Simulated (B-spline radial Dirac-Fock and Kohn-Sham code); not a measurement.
## 3d3/2 emission of Bk³⁺

System: the Bk³⁺ ion in the configuration 1s2 2s2 2p6 3s2 3p6 3d10 4s2 4p6 4d10 4f14 5s2 5p6 5d10 5f8 6s2 6p6, inside a Watson sphere of charge -3 and radius 1.8 Å (a model of the Madelung potential; inside it an electron's potential energy is raised by 24.0 eV).

Level of theory: independent-particle rates on relativistic LDA orbitals of the hole state (multipoles up to L = 3, Coulomb Auger matrix elements, transition energies from Dirac-Fock); a radial atomic solver.

```tsv
line	multipole	energy (eV)	width (meV)	share (%)
Mζ2 (M4-N2)	E1	2786.9	10.1	3.91
M4-N3	E1	3100.7	0.824	0.318
Mβ (M4-N6)	E1	3842.6	231	89.0
M4-O2	E1	4027.6	2.45	0.946
M4-O3	E1	4105.2	0.201	0.0775
M4-P2	E1	4325.3	0.440	0.170
M4-O6	E1	4354.2	14.4	5.57
```

The listed lines hold 100.0 % of the radiative rate. The radiative width is 0.259 eV in the length form and 0.261 eV in the velocity form; the two differ because the transition energies are not eigenvalue differences of the potential that gave the orbitals.

Values without a named source are computed, but for edge energies of neutral atoms, which are taken from tables.
